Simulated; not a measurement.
Species: C₂HF₃O (charge 0, singlet). SMILES: O=CC(F)(F)F
Geometry: optimised at B3LYP-D3(BJ)/def2-TZVP.

Quantity: vertical electron affinity (to the doublet state of charge -1; a negative value means that the extra electron is unbound and the number depends on the basis; each state is the SCF solution reached for its spin), in eV. Valence correlation only, unless marked. Open shells are spin-unrestricted. Spin-orbit coupling is left out. Non-relativistic. Anions need diffuse functions: aug- sets have them; def2-D sets add few. 

```tsv
level	program	vertical electron affinity (eV)
SVWN5/def2-TZVPD	unnamed code	0.05
r2SCAN/def2-TZVPD	unnamed code	-0.14
B3LYP/def2-TZVPD	unnamed code	-0.09
PBE0/def2-TZVPD	unnamed code	-0.14
BHLYP/def2-TZVPD	unnamed code	-0.20
CAM-B3LYP/def2-TZVPD	unnamed code	[?]
wB97M-V/def2-TZVPD	unnamed code	[?]
wB97X-V/def2-TZVPD	unnamed code	-0.29
wB97X/def2-TZVPD	unnamed code	-0.25
B2PLYP/def2-TZVPD	unnamed code	[?]
SCS-MP2/aug-cc-pVDZ	unnamed code	-0.75
CCSD/aug-cc-pVDZ	unnamed code	[?]
```

Fill in the missing entries.


- CAM-B3LYP/def2-TZVPD, vertical electron affinity (eV): -0.07
- wB97M-V/def2-TZVPD, vertical electron affinity (eV): -0.30
- B2PLYP/def2-TZVPD, vertical electron affinity (eV): -0.32
- CCSD/aug-cc-pVDZ, vertical electron affinity (eV): -0.55
